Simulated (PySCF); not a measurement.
# Heavy-atom effects in `C[C]#[W]([CH3])([CH3])[CH3]`, C5H12W

Geometry (Å), atoms numbered from 1 in this order:
```xyz
18

W    -0.001    0.005   -0.537
C     0.001   -0.008    1.214
C     0.002   -0.016    2.684
H     0.557    0.847    3.089
H    -1.025    0.030    3.085
H     0.473   -0.932    3.079
C     2.062    0.000   -0.986
H     2.213   -0.047   -2.083
H     2.606   -0.837   -0.516
H     2.524    0.932   -0.611
C    -1.030    1.797   -0.966
H    -1.040    1.979   -2.060
H    -0.608    2.683   -0.463
H    -2.076    1.701   -0.621
C    -1.042   -1.774   -0.994
H    -2.034   -1.830   -0.513
H    -0.464   -2.645   -0.634
H    -1.173   -1.869   -2.090
```

Method: GIAO shieldings at PBE0/pcSseg-1 (x2c-TZVPall-2c with s functions decontracted on W), isolated molecule, Gaussian nuclear model, PBE0-D3(BJ)/def2-SVP geometry; PySCF 2.14 with density-fitted X2C routines.

Equivalent atoms are averaged.

Isotropic shieldings, scalar-relativistic X2C:
```
                            atoms  σ (ppm)
                               W1    -2224
                               C2   -140.8
                               C3    149.5
                       C7/C11/C15    151.7
                         H4/H5/H6    28.31
H8/H9/H10/H12/H13/H14/H16/H17/H18    30.31
```

**Question.** Give the shieldings of the two-component calculation and the changes.

**Answer.** 
```tsv
atoms	place against the nearest atom past Zn	spin change	σ, full (ppm)
W1	itself	+3298	1074
C2	bonded	-27.4	-168.3
C3	2 bonds away	-2.1	147.4
C7/C11/C15	bonded	-26.7	124.9
H4/H5/H6	3 bonds away	-1.67	26.64
H8/H9/H10/H12/H13/H14/H16/H17/H18	2 bonds away	+0.37	30.68
```

Spin change: spin–orbit X2C less spin-free X2C; at a heavy nucleus it also holds the spin-dependent field terms, which shield all compounds of the element alike (a few ppm at F already). Among H and C the largest spin change is at C2 (bonded): deshielded by 27.4 ppm, so its chemical shift rises against a spin-free estimate.

**Question.** How much does spin–orbit coupling lower the total energy, and what happens to the HOMO–LUMO gap?

**Answer.** With screened-nuclear spin–orbit coupling the energy falls by 323.4 eV, nearly all of it in the cores of the heavy atoms; the gap goes from 5.19 to 5.06 eV.

Timing: of two timed runs behind this (inputs of 18 atoms), the shorter took 2.6 min of wall time and the longer 11 min, on one thread of Arm Neoverse V1. The hosts were shared with other jobs, which can slow a run.
